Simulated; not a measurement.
Reaction (formal exchange of groups at a B–N bond): `BN(B)[SiH2]F` + `O=C[SiH2]Br` → `B[SiH](Br)C=O` + `BN[SiH2]F`

Gas-phase electronic energies from the program, PBE0-D4/def2-TZVP geometries. CCSD(T)/CBS adds triple-zeta CCSD(T) − MP2 to the extrapolated MP2 energy (def2 sets, frozen cores). DFT in def2-TZVPP. B3LYP here is the variant with VWN-RPA as its local correlation; programs differ in this. HSE06 is defined as in plane-wave codes. For Br outer-core shells are correlated without core-valence functions, which leaves a few kJ/mol of doubt a bond. Scalar relativity is left out up to krypton. One conformer a species, not always the lowest.

| level | ΔE (kJ/mol) |
| --- | --- |
| B3LYP-D4 | 102.0 |
| PBE | 87.8 |
| B3LYP | 100.9 |
| HSE06 | 95.4 |
| BHLYP | 108.2 |
| HF/def2-SVP | 117.4 |
| SCS-MP2/def2-QZVPP | 113.2 |
| HF/CBS(def2) | 113.4 |

(1) What does CCSD(T)/CBS give? (Estimate.)

(2) What do rigid-rotor, harmonic-oscillator terms from PBE0-D4/def2-TZVP frequencies (298.15 K, 1 bar) make of the CCSD(T)/CBS value? (Estimate.)

Largest T1 diagnostic among the species: 0.013.

Results:

(1) The calculation gave: +106.0 kJ/mol. The listed levels differ from it by -4.0, -18.2, -5.1, -10.6, 2.2, 11.4, 7.2, 7.4 kJ/mol.

(2) Computed: ΔZPE = +1.6 kJ/mol, ΔH = +109.5 kJ/mol, ΔS = 7 J/(mol·K), ΔG = +107.3 kJ/mol. Modes under 50 cm⁻¹ make the entropy rough.

At CCSD(T), def2-SVP lies +8.4 kJ/mol from the extrapolated value and def2-TZVPP +0.1 kJ/mol. From BLYP to BHLYP (50 % exact exchange), in def2-TZVPP and without D4, ΔE moves by +13.5 kJ/mol.

CCSD(T)/CBS has its own doubt, a few kJ/mol and more with outer-core shells, so smaller differences from it don't rank the levels.

Wall times of runs on species here (7 to 11 atoms): PBE0-D4/def2-TZVPP single point (4 runs), 2.3 to 3.4 s each; CCSD(T)/def2-SVP single point (4 runs), 2.4 to 7 s each; B3LYP-D4/def2-TZVPP single point (4 runs), 3.7 to 4.7 s each; PBE0-D4/def2-TZVP relaxation (4 runs), 24 to 61 s each; CCSD(T)/def2-TZVPP single point (4 runs), 65 s to 2.1 min each; PBE0-D4/def2-TZVP vibrational analysis (4 runs), 92 s to 2.1 min each. They ran on 2 to 4 threads of Arm Neoverse V2 or Intel Xeon Platinum 8488C. The hosts were shared, and the program was a development build.
